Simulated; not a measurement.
The numbers below are computed, except where a source is named.
Ce+, configuration [Xe] 4f1 5d2.

Level of theory: scalar-relativistic Kohn-Sham, r2SCAN, spin-polarised, spherical densities, finite nucleus; open shells are filled with parallel spins first (spin-orbit coupling, left out, can overturn this in heavy ions); meta-GGA in the generalised Kohn-Sham scheme; Fermi nuclear charge, rms radius 4.8771 fm (a radial shooting solver on a logarithmic mesh with Libxc functionals).

Energy parts (eV):
total: -241117.48
kinetic: 255552.98
electron-nucleus: -583800.73
Hartree: 92838.01
exchange-correlation: -5707.74

Orbitals (lengths in bohr, moments of r in powers of bohr):
orbital  occ.  eigenvalue (eV)   <1/r>      <r>
1s up       1        -40337.04   63.33  0.02458
1s down     1        -40337.05   63.33  0.02458
2s up       1        -6480.957   14.62   0.1052
2s down     1        -6480.878   14.62   0.1052
2p up       3        -5801.519   13.83  0.09238
2p down     3        -5801.464   13.83  0.09238
3s up       1        -1405.931   5.316   0.2781
3s down     1        -1405.613   5.317   0.2781
3p up       3        -1188.606   5.027   0.2764
3p down     3        -1188.279   5.028   0.2763
3d up       5        -880.1308   4.759   0.2536
3d down     5        -879.8335   4.760   0.2535
4s up       1        -290.9126   2.205   0.6376
4s down     1        -289.8799   2.205   0.6376
4p up       3        -219.5567   2.036   0.6748
4p down     3        -218.5096   2.036   0.6748
4d up       5        -116.5095   1.776   0.7445
4d down     5        -115.4229   1.776   0.7444
4f up       1          -9.0826   1.197    1.125
4f down     0          -7.7820   1.212    1.099
5s up       1         -45.8639  0.8594    1.536
5s down     1         -44.6957  0.8630    1.530
5p up       3         -28.3524  0.7320    1.780
5p down     3         -26.9541  0.7396    1.763
5d up       2          -7.5891  0.4658    2.788
5d down     0          -5.3772  0.4768    2.779

The highest occupied level is 5d up at -7.589 eV. The configuration is held as typed, so some empty levels lie below it. The electron density at the nucleus is 3.975e+05 e/bohr^3 (large components only). Spin moment in Bohr magnetons: 3. For comparison, the ionisation energy in NIST's Atomic Spectra Database is 10.96 eV (semi-empirical). In exact Kohn-Sham theory the highest level is minus the ionisation energy, but local and semilocal functionals leave it too shallow, through self-interaction and a potential that decays too fast; potentials with the right tail come closer. The spin density at the nucleus is -3.223 e/bohr^3 (1s 0.035, 2s -0.338, 3s -1.414, 4s 0.102, 5s -1.608). Summed over all electrons, <r^2> = 58.65 bohr^2, which gives a Langevin (diamagnetic) susceptibility term of -46.5 x 10^-6 cm^3/mol. The density falls to 0.001 e/bohr^3 at r = 4.34 bohr.

Timing: the calculation behind this took 0.26 s on one thread (processor not recorded).
